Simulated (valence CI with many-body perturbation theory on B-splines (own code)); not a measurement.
**Valence orbitals of Rf XXXII**

Method: configuration interaction combined with many-body perturbation theory (CI+MBPT): five valence electrons over a frozen Dirac-Fock core [Xe] 4f14, a basis of 7 s, 7 p, 8 d, 6 f, 4 g, 1 h functions for each j, with the one-electron correlation potential Σ1, the two-electron term Σ2, the three-electron term Σ3, Breit, model QED; selected CI, second order for the rest, scaled by the run's own slope (own B-spline code, finite nucleus).

The last digits are not significant, and no measured levels were compared; by estimate large intervals hold to a few tenths of a per cent, small ones and those within an open d or f shell to about a per cent. Excitations out of the core, of the other parity, are not computed and may begin above about 109 eV (a cautious bound); beyond it only levels of the ground parity were kept, without lifetimes.

These are the spectroscopic orbitals of the CI (the correlating ones are not listed), shaped by the core and the other valence electrons. h is the expectation value of the core's Dirac-Fock operator, without the valence repulsion; Σ1 is computed up to l = 3 at one energy for each symmetry, that of its lowest orbital but kept below the first core excitation, so for empty shells it is not the orbital's own correlation shift; Breit and QED include the response of the core.

```csv
Orbital,h (hartree),Σ1 (cm⁻¹),Breit (cm⁻¹),QED (cm⁻¹),⟨r⟩ (bohr)
6s1/2,-32.846,-15314,5399,4266,0.8730
7s1/2,-21.683,-6057,2880,2283,1.324
8s1/2,-15.427,-3184,1686,1360,1.869
6p1/2,-31.153,-14776,8087,628,0.8987
7p1/2,-20.752,-6182,4430,349,1.361
8p1/2,-14.858,-3317,2595,212,1.919
6p3/2,-28.671,-10276,3441,733,0.9837
7p3/2,-19.404,-4713,1974,423,1.460
8p3/2,-14.038,-2636,1431,262,2.034
5d3/2,-42.3,-20562,6775,-810,0.5980
6d3/2,-26.047,-9528,3049,-268,1.025
7d3/2,-17.913,-4766,1702,-143,1.533
5d5/2,-41.326,-18752,3968,-361,0.6148
6d5/2,-25.587,-9409,1895,-84.6,1.045
7d5/2,-17.654,-4746,1103,-42.5,1.557
5f5/2,-34.633,-35640,1341,-719,0.6519
6f5/2,-22.425,-10338,780,-289,1.121
5f7/2,-34.384,-30687,89.7,-540,0.6589
6f7/2,-22.296,-9806,186,-209,1.129
5g7/2,-28.088,,-493,-357,0.6983
5g9/2,-28.058,,-968,-315,0.7004
```

Among the shells of the start configuration 5d5, Σ1 is largest in size for 5d3/2, where it is 0.22 % of h.

Lowest root of each symmetry, sizes in configuration state functions:

| J | Parity | Roots | Reference | Variational | Second order | Change by selected CI (cm⁻¹) | Change by second order (cm⁻¹) |
| --- | --- | --- | --- | --- | --- | --- | --- |
| 1/2 | even | 7 | 108 | 31974 | 716896 | -6974 | -23 |
| 3/2 | even | 9 | 193 | 30231 | 1147671 | -6504 | -62 |
| 5/2 | even | 12 | 251 | 30876 | 1742478 | -6731 | -81 |
| 7/2 | even | 9 | 268 | 29771 | 1696263 | -6209 | -146 |
| 9/2 | even | 7 | 253 | 29037 | 1731913 | -6389 | -213 |
| 11/2 | even | 4 | 208 | 27968 | 1510239 | -6348 | -97 |
| 13/2 | even | 2 | 156 | 29263 | 1111424 | -6074 | -45 |
| 1/2 | odd | 9 | 48 | 31999 | 616939 | -14098 | -78 |
| 3/2 | odd | 16 | 83 | 31783 | 1233115 | -12513 | -210 |
| 5/2 | odd | 22 | 100 | 30125 | 1916763 | -14354 | -305 |
| 7/2 | odd | 23 | 99 | 29667 | 2122170 | -14136 | -461 |
| 9/2 | odd | 20 | 80 | 29175 | 2052670 | -13655 | -587 |
| 11/2 | odd | 17 | 57 | 28963 | 1804803 | -13181 | -561 |
| 13/2 | odd | 12 | 34 | 29380 | 1566147 | -13405 | -472 |
| 15/2 | odd | 7 | 17 | 29526 | 1162418 | -13719 | -226 |
| 17/2 | odd | 4 | 6 | 30592 | 732018 | -13218 | -104 |
| 19/2 | odd | 2 | 2 | 25003 | 460370 | -13248 | -22 |

The run behind this took 13 min of wall time on one thread of Intel Xeon at 2.3 GHz. The host was shared, so the time is rough.
